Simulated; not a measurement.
Results of a calculation; reference values are marked as such.
How relativity changes the ionisation of the hassium ion Hs+ ([Rn] 5f14 6d5 7s2) to Hs2+ ([Rn] 5f14 6d5 7s1). Spin-unpolarised spherical Kohn-Sham, BLYP, point nucleus unless stated (finite: rms radius 5.9666 fm), a radial shooting solver on a logarithmic mesh with Libxc functionals. A level marked "c x" has the speed of light scaled by that factor and shares open shells by 2j + 1; other Dirac levels either fill j = l - 1/2 first or share by 2j + 1.

level	E(Hs+) (hartree)	E(Hs2+) (hartree)	IE (eV)	HOMO	<r> HOMO (bohr)
non-rel.	-37559.7397	-37559.1960	14.794	7s	3.248
scalar-rel.	-42626.2735	-42625.5482	19.738	6d	1.962
scalar-rel., finite nucleus	-42526.3593	-42525.6381	19.624	6d	1.961
Dirac, 2j+1 shares	-42966.2970	-42965.5721	19.726	6d5/2	2.028
Dirac, low j first	-42966.4516	-42965.7363	19.464	6d5/2	2.050
Dirac, 2j+1 shares, finite nucleus	-42862.5518	-42861.8310	19.613	6d5/2	2.026
Dirac, c x 2	-38545.3735	-38544.8018	15.557	7s1/2	3.118
Dirac, c x 5	-37707.7235	-37707.1757	14.905	7s1/2	3.228
Dirac, c x 100	-37560.1055	-37559.5618	14.795	7s1/2	3.248

NIST Atomic Spectra Database: 18.2 eV (semi-empirical). The relativistic part of the total energy of Hs+ is -5303 hartree (Dirac, 2j+1 shares, finite nucleus), 14 % of the non-relativistic value. Spin polarisation and multiplet splitting of open shells are left out at every level.

Beside tabulated values, note that relativity, absent from the non-relativistic runs, is large for the heavy elements, and spin-unpolarised runs miss the spin-polarisation part of the exchange energy of open shells, and scalar-relativistic runs lack spin-orbit coupling.

Timing: 18 timed runs behind this needed 0.19 to 0.33 s of wall time each (median 0.28 s), on one thread (processor not recorded).
